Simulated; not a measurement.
Reactions of `C=C(C)CN`.

Isolated molecules relaxed with PBE0-D4/def2-TZVP; ΔE leaves out vibrations. CBS: MP2 limit from def2 TZ/QZ plus the TZ coupled-cluster correction, frozen cores. This one scheme is used for every species, atoms too. Open shells (•) are unrestricted, without spin–orbit coupling. Spin–orbit coupling would lower the free atoms: a little for C. For Ge outer-core shells are correlated without core-valence functions, so the limit isn't a true one: a few kJ/mol of doubt a bond, and 10 to 20 or more in all where bonds break to atoms. Scalar relativity is left out up to krypton. One conformer a species, not always the lowest.

Problem. Order these by ΔE at CCSD(T)/CBS, lowest first. (An estimate is asked.)
A. `C=C(C)CN` + `CCN` → `CCNCN` + `C=CC`
B. `C=C(C)CN` → 4 C• + 9 H• + N•
C. `C=C(C)CN` + H₂ → `C=CCN` + CH₄
D. `C=C(C)CN` → `CC1CCN1`
E. `C=C(C)CN` + `[NH2][Al]([F])[F]` → `C[NH][Al]([F])[F]` + `C=CCN`
F. `C=C(C)CN` → `C=CCN` + `[CH2]` (triplet)
G. `C=C(C)CN` → `NC1CCC1`
H. `C=C(C)CN` + `[CH3][Ge]([OH])([OH])[OH]` → `C[O][Ge]([CH3])([OH])[OH]` + `C=CCN`

Solution. C (-47.0 kJ/mol), G (+17.7 kJ/mol), A (+26.6 kJ/mol), D (+41.0 kJ/mol), E (+66.2 kJ/mol), H (+79.0 kJ/mol), F (+456.1 kJ/mol), B (+5535.1 kJ/mol).

Largest T1 diagnostic: 0.012, for `[NH2][Al]([F])[F]`.

Wall-clock times of runs on species here: PBE0-D4/def2-TZVP vibrational analysis (9 runs), 0.15 s to 3.8 min each. They ran on 2 to 4 threads of various AMD EPYC and Arm Neoverse processors (where recorded). Some shared hosts; development build.
